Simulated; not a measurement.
input.yaml

```yaml
crystal:
  periodic: [false, false, false]
  atoms:
    - { symbol: Ge, position_ang: [-0.187149, 9.0e-06, 0.552046] }
    - { symbol: H, position_ang: [1.193795, -2.4e-05, 1.251861] }
    - { symbol: H, position_ang: [1.21541, -6.0e-06, -0.714879] }
    - { symbol: H, position_ang: [-0.75343, 1.289098, -0.034296] }
    - { symbol: H, position_ang: [-0.753435, -1.289085, -0.034321] }
    - { symbol: F, position_ang: [-0.713591, 8.0e-06, 2.250989] }
magnetization:
  spin_polarized: true
  initial_magnetization: 1
basis:
  gaussian: { orbitals: def2-SVPD }
hamiltonian:
  xc: r2scan
  dispersion: d4
relax:
  f_tol: 0.03
  max_steps: 50
```

Run as:

```bash
$ dft run input.yaml --threads 4 --pin off --max-ram 5120MiB --backend cpu --events-out ev --progress --plain --runs-dir out
```

Hardware: 4 threads of Arm Neoverse V1, with other jobs on the host.

Task: Roughly how long does this run take, and how much memory?

Result: 18 s, with a peak of 0.22 GiB, for 8 ionic steps.
